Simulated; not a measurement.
The numbers below are computed, except where a source is named.
Correlation energies from several functionals, in hartree. Species: C4+ [He]; Tc [Kr] 4d5 5s2; Li+ [He]; B2+ [He] 2s1; Cn [Rn] 5f14 6d10 7s2. Level of theory: non-relativistic Kohn-Sham, exchange-only PBE, spin-polarised, spherical densities, point nucleus (a radial shooting solver on a logarithmic mesh with Libxc functionals). Every spin shell is full or empty, so the densities are truly spherical. Functionals are evaluated on that one density, not self-consistently.

functional,C4+,Tc,Li+,B2+,Cn
PW92,-0.17274,-3.9336,-0.13402,-0.18943,-12.201
Wigner,-0.10706,-2.1778,-0.10132,-0.11104,-6.0855
Chachiyo,-0.16972,-3.8745,-0.13077,-0.18588,-12.082
PBE,-0.046819,-2.1425,-0.043994,-0.055244,-7.4168
PBEsol,-0.060199,-2.4407,-0.055835,-0.070984,-8.2388
LYP,-0.050249,-2.0760,-0.047703,-0.067157,-6.2556
P86,-0.058101,-2.4413,-0.044514,-0.057473,-8.2911
PW91,-0.056878,-2.3218,-0.049843,-0.065017,-7.9212
AM05,-0.15055,-3.6508,-0.11670,-0.16569,-11.578
revTPSS,-0.050082,-2.1751,-0.047865,-0.056237,-7.4641
SCAN,-0.042847,-2.1576,-0.040187,-0.052924,-7.4727
Tao-Mo,-0.032510,-2.0600,-0.030572,-0.038302,-7.2883

Run times: 5 timed runs behind this took 0.07 to 0.35 s of wall time each (median 0.08 s), on one thread (processor not recorded).
